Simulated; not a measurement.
Values are calculated unless marked as measured or tabulated.
At IV, configuration [Hg] 6p2. Code: a radial shooting solver on a logarithmic mesh with Libxc functionals. Model: Dirac Kohn-Sham, PBE, spin-unpolarised, spherical densities, finite nucleus; open shells are shared between the two j in proportion to 2j + 1; Fermi nuclear charge, rms radius 5.5391 fm.

Unscreened Slater integrals over Kohn-Sham orbitals (hartree). Large and small components are both included.

| integral | value |
|---|---|
| F0(6p3/2,6p3/2) | 0.38778 |
| F2(6p3/2,6p3/2) | 0.21361 |
| F0(6p3/2,6p1/2) | 0.40565 |
| G2(6p3/2,6p1/2) | 0.21558 |
| F0(6p3/2,6s1/2) | 0.42604 |
| G1(6p3/2,6s1/2) | 0.25786 |
| F0(6p3/2,5d5/2) | 0.47241 |
| F2(6p3/2,5d5/2) | 0.15542 |
| G1(6p3/2,5d5/2) | 0.052762 |
| G3(6p3/2,5d5/2) | 0.048049 |
| F0(6p1/2,6p1/2) | 0.42762 |
| F0(6p1/2,6s1/2) | 0.45328 |
| G1(6p1/2,6s1/2) | 0.30850 |
| F0(6p1/2,5d5/2) | 0.51389 |
| G3(6p1/2,5d5/2) | 0.069608 |
| F0(6s1/2,6s1/2) | 0.48608 |
| F0(6s1/2,5d5/2) | 0.57000 |
| G2(6s1/2,5d5/2) | 0.11683 |
| F0(5d5/2,5d5/2) | 0.79781 |
| F2(5d5/2,5d5/2) | 0.42097 |
| F4(5d5/2,5d5/2) | 0.28356 |

The run behind this took 0.2 s of wall time on one thread (processor not recorded).
